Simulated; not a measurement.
Reactions of C₂H₇BFGa (`B[CH2][Ga]([CH3])[F]`).

Gas-phase electronic energies from the program, PBE0-D4/def2-TZVP geometries. CCSD(T)/CBS is the MP2 limit (def2-TZVPP, def2-QZVPP) plus CCSD(T) − MP2 in def2-TZVPP, frozen cores. This one scheme is used for every species. DFT in def2-TZVPP. Elements past krypton have def2 core potentials. For Ga, I, Se, Sn outer-core shells are correlated without core-valence functions, which leaves a few kJ/mol of doubt a bond. Scalar relativity is left out up to krypton. One conformer a species, not always the lowest.

```csv
reaction,ωB97X-V (kcal/mol),PBE-D4 (kcal/mol),r2SCAN-D4 (kcal/mol)
`B[CH2][Ga]([CH3])[F]` + `OC(F)F` → `BCOC(F)F` + `[CH3][GaH][F]`,28.4,31.1,30.8
`B[CH2][Ga]([CH3])[F]` + `[Cl][SnH2][I]` → `[CH3][Ga]([F])[I]` + `B[CH2][SnH2][Cl]`,-3.0,-2.5,-3.0
`B[CH2][Ga]([CH3])[F]` + `N=C=O` → `BN=C=O` + `[CH3][Ga]([CH3])[F]`,-18.7,-17.6,-18.2
`B[CH2][Ga]([CH3])[F]` + `F[SiH](Cl)O[SiH3]` → `B[Si](F)(Cl)O[SiH3]` + `[CH3][Ga]([CH3])[F]`,13.3,13.6,14.7
`B[CH2][Ga]([CH3])[F]` + CH₃SH → `C[S][Ga]([CH3])[F]` + `BC`,-14.8,-14.0,-15.0
`B[CH2][Ga]([CH3])[F]` + `NC(F)S` → `BNC(F)S` + `[CH3][Ga]([CH3])[F]`,-24.7,-23.7,-23.7
`B[CH2][Ga]([CH3])[F]` + `OB[SiH2][AlH2]` → `BOB[SiH2][AlH2]` + `[CH3][Ga]([CH3])[F]`,-19.0,-18.7,-19.3
`B[CH2][Ga]([CH3])[F]` + `CC(N)O` → `BNC(C)O` + `[CH3][Ga]([CH3])[F]`,-28.5,-28.0,-28.1
`B[CH2][Ga]([CH3])[F]` + `Cl[SiH2][SeH]` → `[CH3][Ga]([F])[SeH]` + `BC[SiH2]Cl`,-10.7,-9.2,-10.5
`B[CH2][Ga]([CH3])[F]` + `NBF` → `[CH3][Ga]([F])[F]` + `BCBN`,12.0,13.2,13.1
```

(1) Give the CCSD(T)/CBS values in the same order. (Best estimate.)

Largest T1 diagnostic: 0.018, for `N=C=O`.

Results:

(1) The program gave: 32.4, -2.7, -17.7, 14.6, -14.0, -24.5, -18.4, -28.1, -9.3, 14.1 kcal/mol.

Wall times of runs on species here (4 to 13 atoms): PBE-D4/def2-TZVPP single point (27 runs), 0.4 to 5.5 s each on 2 to 4 threads; CCSD(T)/def2-TZVPP single point (27 runs), 1.4 s to 5.9 min each on 2 to 4 threads, plus one NVIDIA H100 GPU for one of the runs. They ran on various AMD EPYC, Arm Neoverse and Intel Xeon processors (where recorded). Some hosts and some GPUs were shared with other jobs. The program was a development build.
